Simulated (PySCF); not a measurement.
# Identify the compound

An unknown has the formula C$_{7}$H$_{12}$OSi$_{2}$. Its calculated NMR data are:

$^{1}$H NMR (300 MHz, computed): δ 7.74 (d, 2H), 7.55 (m, 2H), 7.55 (m, 1H), 5.14 (t, 2H), 4.71 (t, 2H), 3.71 (s, 3H).

$^{13}$C{$^{1}$H} NMR (computed): δ 141.0 (CH, 2C), 135.5 (C), 134.5 (CH), 133.2 (CH, 2C), 56.1 (CH3).

Computed data (PySCF): NMR shieldings at PBE0/pcSseg-1/GIAO, structure optimised with GFN2-xTB. No solvent model, relativity neglected, one computed conformer, rapidly exchanging positions averaged.

Referencing at the same level of theory: $^{1}$H, $^{13}$C vs TMS.

**Question.** Choose the structure that fits.
A. C=CCC1=CC(=O)[SiH2][SiH2]C1
B. CO[SiH2][SiH2]c1ccccc1
C. C=C[SiH2]CC1=CC(=O)[SiH2]C1

**Answer.** B. 

The formula gives 4 degrees of unsaturation (1 ring in the answer). 5 carbon signals for 7 carbons: some carbons are equivalent by symmetry or fast rotation. Carbon types of the structure: 1 × C, 5 × CH, 1 × CH3, leaving 4 H on heteroatoms. δC 141.0, 134.5, 133.2: aromatic CH. δC 135.5: substituted aromatic carbon. δC 56.1: methyl carbon bonded to O; pulled downfield by the heteroatom. δH 7.74, 7.55, 7.55: hydrogen on an aromatic CH; aromatic region. δH 3.71: hydrogen on a methyl carbon bonded to O; its carbon carries O, hence the downfield position.

The others: C=C[SiH2]CC1=CC(=O)[SiH2]C1 would give 7 carbon signals, not 5; C=CCC1=CC(=O)[SiH2][SiH2]C1 would give 7 carbon signals, not 5.

Shifts are as computed. Against solution values, carbons near 30 ppm lie about +3 ppm off and those near 130 ppm about +5 ppm. Of 1309 compounds with measured shifts, 239 miss one by over three times the rms of a fit or turn the order of signals round; such compounds aren't used in these exercises. No couplings were computed; multiplicities are counted from neighbouring protons, with m where these are inequivalent, close in shift, in a saturated or five-membered ring or joined by F or P, and br s for small geminal =CH2 splittings.

Time and hardware: 3 timed runs behind this (PBE0/pcSseg-1 NMR shielding; inputs of 22 atoms) needed 72 s to 4 min of wall time each, on one thread of various Arm Neoverse and Intel Xeon processors. The hosts were shared, so the times are rough.
